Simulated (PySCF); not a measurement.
## Unknown compound

Molecular formula: C₅H₇NO₂Si. Simulated spectra:

¹H NMR (400 MHz, computed): δ 9.77 (d, 1H), 6.19 (m, 1H), 6.00 (m, 1H), 5.92 (m, 1H), 5.42 (d, 1H), 5.29 (m, 1H), 5.04 (d, 1H).

¹³C{¹H} NMR (computed): δ 204.4 (CH), 135.2 (CH), 126.5 (C), 125.5 (CH2), 83.5 (CH).

PySCF 2.14 calculation with PBE0/pcSseg-1 with gauge-including orbitals and GFN2-xTB structure; isolated molecule, non-relativistic Hamiltonian, single conformer.

Referencing at the same level of theory: ¹H, ¹³C vs TMS.

Q: Which of these isomers gave the spectra?
A. C=C[C@@H](C=O)O[SiH2]C#N
B. C=C(C#N)C[SiH2]OC=O
C. N#C[C@H]1C[Si@H](C(=O)O)C1
D. N#C[C@@H]1CO[SiH2]C(=O)C1
E. [H]/N=C(/CC#C[SiH3])C(=O)O
F. C=CC(=O)[C@@H](C#N)O[SiH3]

A: A. 

1. Rings plus π bonds: 4 (no ring in the answer).
2. 5 carbon signals for 5 carbons: no two carbons are equivalent.
3. Carbon types of the structure: 1 × C, 3 × CH, 1 × CH2, leaving 2 H on heteroatoms.
4. δC 204.4: aldehyde carbonyl carbon; the double bond to the heteroatom, with no lone-pair donor beside it, deshields it most.
5. δC 135.2: alkene CH; an sp2 carbon of a C=C bond.
6. δC 126.5: nitrile carbon; typical of a nitrile.
7. δC 125.5: terminal =CH2 carbon; an sp2 carbon of a C=C bond.
8. δH 9.77: hydrogen on an aldehyde carbonyl carbon; the C=O anisotropy and electron withdrawal place aldehyde protons far downfield.

The others: N#C[C@H]1C[Si@H](C(=O)O)C1 would give 4 carbon signals, not 5; N#C[C@@H]1CO[SiH2]C(=O)C1 has carbons computed at 243.9, 122.2, 69.7, 59.2, 30.9, with a different DEPT pattern; [H]/N=C(/CC#C[SiH3])C(=O)O would give 2 signals for carbon-bound and other non-exchanging H, not 7; C=CC(=O)[C@@H](C#N)O[SiH3] would give 5 signals for carbon-bound and other non-exchanging H, not 7; C=C(C#N)C[SiH2]OC=O would give 5 signals for carbon-bound and other non-exchanging H, not 7.

Shifts are as computed. Against solution values, carbons near 30 ppm lie about +3 ppm off and those near 130 ppm about +5 ppm. Of 1211 compounds with measured shifts, 218 miss one by over three times the rms of a fit or turn the order of signals round; such compounds aren't used in these exercises. No couplings were computed; multiplicities are counted from neighbouring protons, with m where these are inequivalent, close in shift, in a saturated or five-membered ring or joined by F or P, and br s for small geminal =CH2 splittings.

Run times: 6 timed runs behind this (PBE0/pcSseg-1 NMR shielding; inputs of 16 atoms) took 30 to 64 s of wall time each (median 40 s), on one thread of various Arm Neoverse and Intel Xeon processors. The hosts were shared with other jobs.
